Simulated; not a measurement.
Pm, configuration [Xe] 4f(up 3.5, down 1.5) 6s2 (fractional occupations, a model configuration).

All-electron calculation, non-relativistic Kohn-Sham, PBEsol, spin-polarised, spherical densities, point nucleus; relativity is left out, which matters for an element this heavy. Program: a radial shooting solver on a logarithmic mesh with Libxc functionals.

Energy parts (eV):
| part | energy |
|---|---|
| total | -262711.30 |
| kinetic | 262620.29 |
| electron-nucleus | -623001.02 |
| Hartree | 103579.70 |
| exchange-correlation | -5910.27 |

Orbitals (lengths in bohr, moments of r in powers of bohr; r(max) is where P^2 peaks):
orbital  occ.  eigenvalue (eV)   r(max)      <r^2>   <1/r>
1s up       1        -42552.46  0.01650  0.0008280   60.45
1s down     1        -42552.46  0.01650  0.0008280   60.45
2s up       1        -6695.675  0.09056    0.01324   14.01
2s down     1        -6695.654  0.09056    0.01324   14.01
2p up       3        -6353.123  0.07056   0.009869   14.03
2p down     3        -6353.111  0.07056   0.009869   14.03
3s up       1        -1454.868   0.2536    0.08692   5.239
3s down     1        -1454.113   0.2536    0.08687   5.241
3p up       3        -1304.404   0.2406    0.08175   5.177
3p down     3        -1303.712   0.2406    0.08170   5.179
3d up       5        -1023.854   0.1929    0.06605   5.069
3d down     5        -1023.348   0.1929    0.06599   5.071
4s up       1        -284.7842   0.5823     0.4422   2.223
4s down     1        -283.1982   0.5823     0.4422   2.223
4p up       3        -227.3482   0.5899     0.4702   2.129
4p down     3        -225.7624   0.5898     0.4702   2.129
4d up       5        -125.7773   0.6028     0.5488   1.921
4d down     5        -124.1962   0.6027     0.5493   1.920
4f up     3.5          -5.8909   0.6218      1.281   1.369
4f down   1.5          -4.5072   0.6229      1.372   1.352
5s up       1         -37.6393    1.363      2.613  0.8601
5s down     1         -36.8523    1.369      2.645  0.8538
5p up       3         -22.4657    1.496      3.385  0.7541
5p down     3         -21.8503    1.505      3.443  0.7468
6s up       1          -3.3831    3.946      23.74  0.2717
6s down     1          -3.3258    3.987      24.18  0.2690

The highest occupied level is 6s down at -3.326 eV. The electron density at the nucleus is 1.611e+05 e/bohr^3. Virial ratio -V/T = 2.00035. The density falls to 0.001 e/bohr^3 at r = 5.43 bohr.

The calculation behind this took 0.17 s of wall time on one thread (processor not recorded).
